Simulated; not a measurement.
`FC(F)=[CH][GeH3]` + `NN([SiH3])[SiH3]` → `[SiH3][N]([SiH3])[GeH3]` + `NC=C(F)F`  (formal exchange of groups at a Ge–C bond)

Gas-phase electronic energies from the program, PBE0-D4/def2-TZVP geometries. CCSD(T)/CBS is the MP2 limit (def2-TZVPP, def2-QZVPP) plus CCSD(T) − MP2 in def2-TZVPP, frozen cores. Functionals use def2-TZVPP. For Ge outer-core shells are correlated without core-valence functions, which leaves a few kJ/mol of doubt a bond. Scalar relativity is left out up to krypton. Each species was taken in one conformer, which may not be the lowest.

`FC(F)=[CH][GeH3]`:

Cartesian coordinates in Å:
```
F 1.478 1.732 -1.589
C 0.993 0.966 -0.637
F 1.790 1.026 0.408
C -0.110 0.250 -0.707
Ge -0.740 -0.849 0.756
H -0.659 0.306 -1.638
H 0.303 -1.920 1.111
H -1.016 0.014 1.996
H -2.039 -1.526 0.298
```

`NN([SiH3])[SiH3]`:

Cartesian coordinates in Å:
```
N -1.157 0.705 0.825
N -0.099 0.105 0.066
Si 0.053 -1.613 0.125
Si 0.806 1.325 -0.761
H -2.053 0.346 0.512
H -1.047 0.479 1.808
H 1.200 -2.023 -0.722
H -1.202 -2.259 -0.358
H 0.261 -2.065 1.531
H 1.419 2.283 0.196
H -0.057 2.090 -1.701
H 1.875 0.626 -1.522
```

`[SiH3][N]([SiH3])[GeH3]`:

Cartesian coordinates in Å:
```
Si -0.210 0.301 -1.727
N -0.074 -0.021 -0.035
Si -0.851 -1.340 0.766
Ge 1.064 1.050 0.969
H 1.030 -0.057 -2.470
H -1.341 -0.492 -2.275
H -0.459 1.751 -1.956
H 0.013 -2.551 0.846
H -1.174 -0.930 2.161
H -2.100 -1.700 0.046
H 2.014 1.750 -0.016
H 1.845 0.152 1.941
H 0.240 2.086 1.752
```

`NC=C(F)F`:

Cartesian coordinates in Å:
```
N 0.114 -0.953 0.898
C -0.493 -0.112 -0.037
C 0.073 0.953 -0.575
F -0.537 1.818 -1.363
F 1.328 1.319 -0.357
H -0.061 -1.931 0.717
H 1.107 -0.792 0.993
H -1.531 -0.301 -0.276
```

| level | ΔE (kJ/mol) |
| --- | --- |
| PBE | -119.6 |
| PBE0 | -125.4 |

(1) What does CCSD(T)/CBS give? (Estimate.)

Largest T1 diagnostic among the species: 0.012.

Results:

(1) The program gave: -133.0 kJ/mol. The listed levels differ from it by 13.4, 7.6 kJ/mol.

The D4 term adds −4.8 kJ/mol with B3LYP and −2.7 kJ/mol with PBE0; it sums over pairs of atoms, weighted by their polarisabilities, and B3LYP, whose exchange is more repulsive, gets the larger term. From PBE to PBE0 (25 % exact exchange), in def2-TZVPP and without D4, ΔE moves by −5.7 kJ/mol.

B3LYP here is the variant with VWN-RPA as its local correlation; programs differ in this.

CCSD(T)/CBS has its own doubt, a few kJ/mol and more with outer-core shells, so smaller differences from it don't rank the levels.

Wall times of runs on species here (8 to 13 atoms): PBE0-D4/def2-TZVPP single point (4 runs), 1.9 to 7 s each; MP2/def2-QZVPP single point (4 runs), 16 to 42 s each; PBE0-D4/def2-TZVP relaxation (4 runs), 32 s to 2.6 min each; CCSD(T)/def2-TZVPP single point (4 runs), 58 s to 5.2 min each; PBE0-D4/def2-TZVP vibrational analysis (3 runs), 92 s to 4 min each. They ran on 2 to 4 threads of various Arm Neoverse and Intel Xeon processors. The hosts were shared with other jobs. The program was a development build.
